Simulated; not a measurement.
Geometry (Å), basis aug-cc-pVTZ:
```xyz
3

B      0.00000     0.00000    -0.65017
F      0.00000     0.00000     0.56414
H      0.00000     0.00000    -1.82642
```

Output of a run of the program:

```
WARN dft: RAYON_NUM_THREADS=1 ignored (pool sized by the plan → 1); use --threads N
Functional definition: HF
integrals: 0.03 GiB planned
170 factors; integrals over basis functions are off by at most 9.0e-1 eV
258 factors; integrals over basis functions are off by at most 6.9e-1 eV
mean field: 0.13 GiB planned
mean field evaluation 1: about -3380.3264 eV, gradient 6.6e1 eV
mean field evaluation 2: about -3383.5979 eV, gradient 5.0e1 eV
mean field evaluation 4: about -3386.6696 eV, gradient 3.6e-1 eV
mean field evaluation 8: about -3386.6702 eV, gradient 1.9e-6 eV
mean field -3386.67018226 eV, -124.4578336307 hartree, gradient 1.9e-6 eV, S^2 0.000000; 0 other end points of the search recorded, 0 dependent functions left out
2 core orbitals not correlated
reference -3386.67018226 eV, -124.4578336307 hartree; 5, 5 occupied and 108, 108 virtual orbitals, 258 factors
second order -8.85762188 eV of doubles, -0.00000000 eV of singles
Total energy: -3395.52780415 eV, -124.7833452310 hartree
```

### Question
Write an input that produces this run.

### Answer
One answer among several that fit: 
```yaml
crystal:
  periodic: [false, false, false]
  atoms:
    - {symbol: B, position_ang: [-0.00000000, -0.00000000, -0.65016523]}
    - {symbol: F, position_ang: [0.00000000, 0.00000000, 0.56413896]}
    - {symbol: H, position_ang: [-0.00000000, -0.00000000, -1.82642451]}
basis:
  gaussian:
    orbitals: aug-cc-pVTZ
    fitting: {mean_field: def2-universal-jkfit, correlation: aug-cc-pVTZ-RIFIT.json}
total_charge: 1
magnetization: {spin_polarized: false}
correlation: {method: mp2, electrons: outside_noble_gas}
``` A basis named .json is the Basis Set Exchange file of that set.

Keys are those of the program.
